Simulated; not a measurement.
Ionisation ladder of actinium, from Ac V to Ac XVI. Each ion is in the ground configuration listed by NIST, and IE = E(next ion) - E(this ion). Method: Dirac Kohn-Sham, PBE, spin-unpolarised, spherical densities, point nucleus; open shells fill j = l - 1/2 first; computed with a radial shooting solver on a logarithmic mesh with Libxc functionals.

species       configuration  IE, Delta-SCF (eV)  <r> HOMO (bohr)  IE, NIST (eV)    kind  error (eV)
Ac V               [Hg] 6p5              55.947             1.93             55  theory      +0.947
Ac VI              [Hg] 6p4              67.537             1.88             67  theory      +0.537
Ac VII             [Hg] 6p3              79.491             1.83             79  theory      +0.491
Ac VIII            [Hg] 6p2              101.41             1.64             99  theory        +2.5
Ac IX              [Hg] 6p1              115.17             1.61            114  theory        +1.3
Ac X                   [Hg]              148.07             1.46            144  theory        +4.2
Ac XI    [Xe] 4f14 5d10 6s1              163.52             1.44            161  theory        +2.4
Ac XII       [Xe] 4f14 5d10              233.65            0.938            233  theory        +0.6
Ac XIII       [Xe] 4f14 5d9              257.22            0.924            255  theory        +2.2
Ac XIV        [Xe] 4f14 5d8              281.28            0.911            279  theory        +2.3
Ac XV         [Xe] 4f14 5d7              305.83            0.899            305  theory        +0.8
Ac XVI        [Xe] 4f14 5d6              330.83            0.888            330  theory        +0.8

Reference values: NIST Atomic Spectra Database (exp. = measured, semi-emp. = semi-empirical, theory = theoretical value adopted there). The ionisation energy per charge of the ion left behind rises most, in proportion, at Ac XII ([Xe] 4f14 5d10), from 14.865 to 19.471 eV. Spin polarisation and multiplet splitting are left out, so open shells lie too high by an amount that depends on their filling.

Beside tabulated values, note that spin-unpolarised runs miss the spin-polarisation part of the exchange energy of open shells.

Timing: 13 timed runs behind this took 0.18 to 3.6 s of wall time each (median 0.19 s), on one thread (processor not recorded).
